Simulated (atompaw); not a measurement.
## krypton (Kr): PAW (atompaw) pseudisation with PBE, scalar-relativistic reference atom.

The input file (atompaw 4.2.0.5):

```
Kr 36
GGA-PBE scalarrelativistic loggrid 1500 logderivrange -4 5 226
4 4 3 0 0 0
0 0 0
c
c
c
v
c
c
v
c
2
1.55 1.20 1.10 0.95
y
1.3
n
y
1.15
n
y
0.45
y
1.3
n
custom rrkj gramschmidtortho sinc
bessel
1.55
1.10
1.55
1.55
1.25
1.55
PWSCFOUT
UPFDX 0.0125d0 UPFXMIN -7.d0 UPFZMESH 36.d0
END
```

Command:

```bash
atompaw < Kr.input > Kr.log
```

Output (summary file):

```
[... start of the log left out ...]
   Valence                  :     -221.39896515682452

 PAW parameters:
       lmax =            2
         rc =    1.5530939230659639
        irc =         1036
   rc_shape =    1.2036495575046178
    rc_vloc =    1.1056041907069845
    rc_core =   0.95690198370987734
   Vloc: truncated form - Vps(r)=A.sin(qr)/r for r<rc
   Projector type: RRKJ pseudization + Gram-Schmidt ortho.
   Sinc^2 compensation charge shape zeroed at   1.2036E+00

 Number of basis functions     6
 No.   n  nodes  l      Energy         Cp coeff         Occ
  1    4    3    0   -0.1694075E+01  0.1000000E+01  0.2000000E+01
  2  999    4    0    0.1300000E+01 -0.3408024E+00  0.0000000E+00
  3    4    2    1   -0.6796748E+00  0.1000000E+01  0.6000000E+01
  4  999    3    1    0.1150000E+01  0.9687094E-02  0.0000000E+00
  5  999    1    2    0.4500000E+00  0.1000000E+01  0.0000000E+00
  6  999    2    2    0.1300000E+01 -0.1960710E+00  0.0000000E+00

 Eigenvalues of overlap operator (in the basis of projectors):
    1       -7.91048706E-02
    2        6.24745782E-01
    3        8.73307750E-01
    4        1.41428885E+00
    5        2.84418325E+00
    6        1.02921256E+01

The overlap operator has at least one negative eigenvalue!
It might be not positive definite...
Program is stopping.
This probably means that your projectors are too similar
or that your PAW basis is incomplete.
Advice: try to change your input parameters (f.i. : reference energies).
```

The run stopped because the overlap operator built from these waves and projectors is not positive definite.

The run took about 3.8 s on one core of a shared server CPU.
